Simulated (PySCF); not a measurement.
Several orderings of computed values.

Each SMILES stands for a single optimised conformer of the isolated species, non-relativistic unless stated. Electronic properties by PySCF.

The conformers computed, where there is a choice (atom-mapped SMILES and torsion angles):
- `[CH2+:1][c:2]1[cH:3][cH:4][cH:5][c:6]([S@@:7]([CH3:8])=[O:9])[cH:10]1`: C5–C6–S7–C8 72°
- `[CH2:1]=[N:2][SiH2:3][CH2:4]/[C:5]([CH3:6])=[CH:7]\[S:8][CH3:9]`: C1–N2–Si3–C4 -115°, N2–Si3–C4–C5 -174°, Si3–C4–C5–C6 85°, C5–C7–S8–C9 -164°
- `[CH2:1]=[CH:2][c:3]1[p:4][cH:5][c:6]([CH:7]([CH3:8])[CH3:9])[p-:10]1`: C1–C2–C3–P4 180°, C5–C6–C7–C8 -61°
- `[O:1]=[CH:2][O:3][CH2:4][C@@H:5]1[CH2:6][C:7]12[CH:8]=[CH:9][CH:10]=[CH:11]2`: O1–C2–O3–C4 1°, C2–O3–C4–C5 90°, O3–C4–C5–C6 -91°
- `[O:1]=[P:2]([O-:3])([C:4]([F:5])([F:6])[F:7])[C:8]([F:9])([F:10])[F:11]`: O1–P2–C4–F5 50°, O1–P2–C8–F9 -50°
- `[H]/[N:5]=[C:4](/[C:2](=[CH2:1])[CH3:3])[CH2:6][CH2:7][S:8][SiH3:9]`: C1–C2–C4–N5 175°, C2–C4–C6–C7 85°, C4–C6–C7–S8 180°, C6–C7–S8–Si9 -175°
- `[CH3:1][CH2:2][NH:3][C:4](=[S:5])[C@@H:6]1[CH2:7][CH2:8][SiH2:9]1`: C1–C2–N3–C4 134°, C2–N3–C4–S5 1°, N3–C4–C6–C7 -142°
- `[H]/[N:7]=[CH:6]\[CH2:5][CH2:4][CH:2]([CH3:1])[CH3:3]`: C1–C2–C4–C5 171°, C2–C4–C5–C6 -59°, C4–C5–C6–N7 130°
- `[CH3:1][CH2:2][c:3]1[cH:4][cH:5][cH:6][c:7]([CH:8]=[O:9])[c:10]1[OH:11]`: C1–C2–C3–C4 94°, C6–C7–C8–O9 180°, H–O11–C10–C7 0°
- `[CH2:1]=[N:2][c:3]1[cH:4][cH:5][cH:6][c:7]([CH2:8][F:9])[cH:10]1`: C1–N2–C3–C4 -48°, C6–C7–C8–F9 13°

The conformers of `NC1CCCCC1`, `O=C(F)[C@@H]1CC[C@H](F)[C@H]1F` and `CC(=S)[C@H]1CCN([SiH3])C1` aren't listed.

Question: Rank by smallest rotational constant, lowest first (GFN2-xTB).
A. `C1=CC2(C=C1)[C@H](COC=O)C2`
B. `O=P([O-])(C(F)(F)F)C(F)(F)F`
C. `C=Cc1pcc(C(C)C)[p-]1`
D. `C=N[SiH2]C/C(C)=C\SC`
E. `[S@](c1cccc(c1)[CH2+])(=O)C`

Answer: D (0.462 GHz), C (0.519 GHz), A (0.570 GHz), E (0.632 GHz), B (0.740 GHz).

Question: Rank by HOMO–LUMO gap, lowest first (PBE0/pcSseg-1 at GFN2-xTB geometries).
A. `CCNC(=S)[C@@H]1CC[SiH2]1`
B. `C(C/C(=N\[H])C(=C)C)S[SiH3]`
C. `[H]/N=C\CCC(C)C`
D. `O=COC[C@@H]1CC12C=CC=C2`
E. `NC1CCCCC1`
F. `O=C(F)[C@@H]1CC[C@H](F)[C@H]1F`
G. `[CH2+]c1cccc([S@@](C)=O)c1`
H. `C=N[SiH2]C/C(C)=C\SC`

Answer: G (1.77 eV), H (4.99 eV), A (5.23 eV), D (5.59 eV), B (5.71 eV), C (7.37 eV), E (8.13 eV), F (8.53 eV).

Give the two extremes of that set in kcal/mol.

`[CH2+]c1cccc([S@@](C)=O)c1`: 41 kcal/mol; `O=C(F)[C@@H]1CC[C@H](F)[C@H]1F`: 197 kcal/mol.

Question: Rank by dipole moment, lowest first (PBE0/pcSseg-1 at GFN2-xTB geometries).
A. `C=Nc1cccc(CF)c1`
B. `O=COC[C@@H]1CC12C=CC=C2`
C. `CCc1cccc(C=O)c1O`
D. `CCNC(=S)[C@@H]1CC[SiH2]1`
E. `[H]/N=C\CCC(C)C`
F. `C=N[SiH2]C/C(C)=C\SC`

Answer: F (1.25 D), B (1.65 D), A (1.97 D), E (2.40 D), C (2.78 D), D (4.16 D).

Give the two extremes of that set in atomic units.

`C=N[SiH2]C/C(C)=C\SC`: 0.49 au; `CCNC(=S)[C@@H]1CC[SiH2]1`: 1.64 au.

Question: Rank by HOMO energy, highest first (PBE0/pcSseg-1 at GFN2-xTB geometries).
A. `CC(=S)[C@H]1CCN([SiH3])C1`
B. `O=COC[C@@H]1CC12C=CC=C2`
C. `O=C(F)[C@@H]1CC[C@H](F)[C@H]1F`
D. `[H]/N=C(\CCS[SiH3])C(=C)C`
E. `C=N[SiH2]C/C(C)=C\SC`
F. `NC1CCCCC1`
G. `[CH2+]c1cccc([S@@](C)=O)c1`
H. `[H]/N=C\CCC(C)C`

Answer: E (-5.72 eV), A (-6.10 eV), B (-6.36 eV), F (-6.59 eV), D (-6.94 eV), H (-7.21 eV), C (-9.18 eV), G (-10.75 eV).

Run times: 13 timed runs behind this (PBE0/pcSseg-1 NMR shielding; inputs of 11 to 22 atoms) took 20 s to 3.4 min of wall time each (median 46 s), on one thread of various AMD EPYC, Arm Neoverse and Intel Xeon processors (where recorded). Some hosts were shared with other jobs, which can slow a run.
